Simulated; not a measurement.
Gas-phase electronic energies from the program, PBE0-D4/def2-TZVP geometries. CCSD(T)/CBS is the MP2 limit (def2-TZVPP, def2-QZVPP) plus CCSD(T) − MP2 in def2-TZVPP, frozen cores. DFT in def2-TZVPP. B3LYP here is the variant with VWN-RPA as its local correlation; programs differ in this. Elements past krypton have def2 core potentials. For Sn outer-core shells are correlated without core-valence functions, which leaves a few kJ/mol of doubt a bond. Each species was taken in one conformer, which may not be the lowest.

Consider the redistribution: `C[SiH2][SiH2]F` + `F[SiH2][CH2][SnH2][F]` → `C[SiH2][SiH2][SiH2]F` + `F[CH2][SnH2][F]`.

```json
{"level": "PBE-D4", "ΔE (kJ/mol)": "218.8", "difference from CCSD(T)/CBS": "-41.0"}
{"level": "r2SCAN-D4", "ΔE (kJ/mol)": "243.3", "difference from CCSD(T)/CBS": "-16.5"}
{"level": "B3LYP-D4", "ΔE (kJ/mol)": "239.4", "difference from CCSD(T)/CBS": "-20.4"}
{"level": "ωB97X-V", "ΔE (kJ/mol)": "242.9", "difference from CCSD(T)/CBS": "-16.9"}
{"level": "ωB97M-V", "ΔE (kJ/mol)": "253.0", "difference from CCSD(T)/CBS": "-6.8"}
{"level": "B2PLYP", "ΔE (kJ/mol)": "253.2", "difference from CCSD(T)/CBS": "-6.6"}
{"level": "PBE", "ΔE (kJ/mol)": "219.3", "difference from CCSD(T)/CBS": "-40.5"}
{"level": "r2SCAN", "ΔE (kJ/mol)": "243.8", "difference from CCSD(T)/CBS": "-16.0"}
{"level": "PBE0", "ΔE (kJ/mol)": "232.2", "difference from CCSD(T)/CBS": "-27.6"}
{"level": "B3LYP", "ΔE (kJ/mol)": "240.0", "difference from CCSD(T)/CBS": "-19.8"}
{"level": "MP2/def2-TZVPP", "ΔE (kJ/mol)": "273.2", "difference from CCSD(T)/CBS": "13.4"}
{"level": "SCS-MP2/def2-TZVPP", "ΔE (kJ/mol)": "267.3", "difference from CCSD(T)/CBS": "7.5"}
{"level": "CCSD(T)/def2-TZVPP", "ΔE (kJ/mol)": "254.4", "difference from CCSD(T)/CBS": "-5.4"}
{"level": "HF/def2-QZVPP", "ΔE (kJ/mol)": "265.7", "difference from CCSD(T)/CBS": "5.9"}
{"level": "SCS-MP2/def2-QZVPP", "ΔE (kJ/mol)": "271.4", "difference from CCSD(T)/CBS": "11.6"}
{"level": "HF/CBS(def2)", "ΔE (kJ/mol)": "266.2", "difference from CCSD(T)/CBS": "6.4"}
{"level": "CCSD(T)/CBS", "ΔE (kJ/mol)": "259.8", "difference from CCSD(T)/CBS": "0"}
```

Largest T1 diagnostic among the species: 0.013.

From PBE to PBE0 (25 % exact exchange), in def2-TZVPP and without D4, ΔE moves by +12.9 kJ/mol.

CCSD(T)/CBS has its own doubt, a few kJ/mol and more with outer-core shells, so smaller differences from it don't rank the levels.

Wall times of runs on species here (8 to 14 atoms): PBE0-D4/def2-TZVPP single point (4 runs), 1.2 to 6 s each on 2 to 4 threads, plus one NVIDIA H100 GPU for one of the runs; r2SCAN-D4/def2-TZVPP single point (4 runs), 1.9 to 7.5 s each on 2 to 4 threads, plus one NVIDIA H100 GPU for one of the runs; wB97M-V/def2-TZVPP single point (4 runs), 4.7 to 21 s each on 2 to 4 threads, plus one NVIDIA H100 GPU for one of the runs; PBE0-D4/def2-TZVP vibrational analysis (2 runs), 53 to 95 s each on 2 to 4 threads. They ran on various AMD EPYC processors. The hosts and some GPUs were shared with other jobs. The program was a development build.
